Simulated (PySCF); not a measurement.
Intended: CaF2 (SMILES [F][Ca][F]), singlet, at a GFN2-xTB geometry (such geometries of metal compounds can be far from the true shape), PBE0/6-311G** run with PySCF.

The PySCF input:
```python
from pyscf import gto, scf, dft

mol = gto.Mole()
mol.atom = '''
    Ca    0.48463727   -0.07969732   -0.18176975
    F    -0.72534756    1.23563849   -0.79918929
    F    -0.35162414   -1.05853334    1.20312207
'''
mol.basis = '6-311g**'
mol.verbose = 4
mol.build()

mf = dft.RKS(mol)
mf.func = 'pbe0'
mf.kernel()
```

Output, abridged:

```
PySCF version 2.14.0

[INPUT] verbose = 4
[INPUT] num. atoms = 3
[INPUT] num. electrons = 38
[INPUT] charge = 0
[INPUT] spin (= nelec alpha-beta = 2S) = 0
[INPUT] symmetry False subgroup None
[INPUT] Mole.unit = angstrom
[INPUT] Symbol           X                Y                Z      unit          X                Y                Z       unit  Magmom
[INPUT]  1 Ca     0.484637270000  -0.079697320000  -0.181769750000 AA    0.915831710057  -0.150606107662  -0.343495045231 Bohr   0.0
[INPUT]  2 F     -0.725347560000   1.235638490000  -0.799189290000 AA   -1.370708233522   2.335018335071  -1.510248879786 Bohr   0.0
[INPUT]  3 F     -0.351624140000  -1.058533340000   1.203122070000 AA   -0.664473323386  -2.000338106321   2.273571206720 Bohr   0.0

nuclear repulsion = 114.720898336515
number of shells = 33
number of NR pGTOs = 129
number of NR cGTOs = 75
basis = 6-311g**
ecp = {}

******** <class 'pyscf.dft.rks.RKS'> ********
method = RKS
initial guess = minao
damping factor = 0
level_shift factor = 0
DIIS = <class 'pyscf.scf.diis.CDIIS'>
diis_start_cycle = 1
diis_space = 8
diis_damp = 0
SCF conv_tol = 1e-09
SCF conv_tol_grad = None
SCF max_cycles = 50
direct_scf = True
direct_scf_tol = 1e-13
XC library pyscf.dft.libxc version 7.1.2
    S. Lehtola, C. Steigemann, M. J. T. Oliveira, and M. A. L. Marques,  SoftwareX 7, 1–5 (2018)
XC functionals = LDA,VWN
    P. A. M. Dirac,  Math. Proc. Cambridge Philos. Soc. 26, 376 (1930)
    F. Bloch,  Z. Phys. 57, 545 (1929)
    S. H. Vosko, L. Wilk, and M. Nusair,  Can. J. Phys. 58, 1200 (1980)
radial grids:
    Treutler-Ahlrichs [JCP 102, 346 (1995); DOI:10.1063/1.469408] (M4) radial grids

becke partition: Becke, JCP 88, 2547 (1988); DOI:10.1063/1.454033
pruning grids: <function nwchem_prune>
grids dens level: 3
symmetrized grids: False
atomic radii adjust function: <function treutler_atomic_radii_adjust>
small_rho_cutoff = 0
<class 'pyscf.dft.rks.RKS'> does not have attributes  func
Set gradient conv threshold to 3.16228e-05
Initial guess from minao.
tot grids = 48952
init E= -874.112116426686
  HOMO = -0.492630288343972  LUMO = -0.126817021596523  gap/eV = 9.95429
cycle= 1 E= -874.173963265619  delta_E= -0.0618  |g|= 1.16  |ddm|=  2.1
  HOMO = -0.066542940171438  LUMO = -0.0342470937527766  gap/eV = 0.87881
cycle= 2 E= -867.141319766662  delta_E= 7.03  |g|= 6.16  |ddm|= 3.31
  HOMO = -0.231202804377337  LUMO = -0.0525897580249709  gap/eV = 4.86031
cycle= 3 E= -874.355990125496  delta_E= -7.21  |g|= 0.42  |ddm|= 3.03
  HOMO = -0.247123507021943  LUMO = -0.0829420788978235  gap/eV = 4.46760
cycle= 4 E= -874.374099442056  delta_E= -0.0181  |g|= 0.14  |ddm|= 0.283
  HOMO = -0.242113275134387  LUMO = -0.0779128805328725  gap/eV = 4.46812
cycle= 5 E= -874.377301675232  delta_E= -0.0032  |g|= 0.0369  |ddm|= 0.087
  HOMO = -0.247047000925916  LUMO = -0.0779217714545942  gap/eV = 4.60213
cycle= 6 E= -874.377530746846  delta_E= -0.000229  |g|= 0.00556  |ddm|= 0.0247
  HOMO = -0.247438594823492  LUMO = -0.0782831161732655  gap/eV = 4.60296
cycle= 7 E= -874.377537380169  delta_E= -6.63e-06  |g|= 0.000585  |ddm|= 0.00444
  HOMO = -0.247466618835839  LUMO = -0.0782754227814213  gap/eV = 4.60393
cycle= 8 E= -874.37753738997  delta_E= -9.8e-09  |g|= 0.000494  |ddm|= 0.000416
  HOMO = -0.247468504435783  LUMO = -0.0782728376902341  gap/eV = 4.60405
cycle= 9 E= -874.377537427579  delta_E= -3.76e-08  |g|= 6.09e-05  |ddm|= 0.000261
  HOMO = -0.247468361407434  LUMO = -0.0782695570459819  gap/eV = 4.60413
cycle= 10 E= -874.377537428148  delta_E= -5.69e-10  |g|= 9.94e-06  |ddm|= 3.46e-05
  HOMO = -0.247466013808781  LUMO = -0.0782692044540182  gap/eV = 4.60408
Extra cycle  E= -874.377537428133  delta_E= 1.52e-11  |g|= 1.4e-05  |ddm|= 1.27e-05
converged SCF energy = -874.377537428133
```

**Question.** Why isn't this the intended calculation, and what should change?

**Answer.** The functional was set on a name that is no attribute, so the default LDA ran. The run ends without an error, but with the wrong result: -874.37754 Eh against -877.08599 Eh for the correct input (2.71 Eh). Signs: functional in use LDA,VWN in place of pbe0. Mend: mf.xc.
```diff
 mf = dft.RKS(mol)
-mf.func = 'pbe0'
+mf.xc = 'pbe0'
 mf.kernel()
```
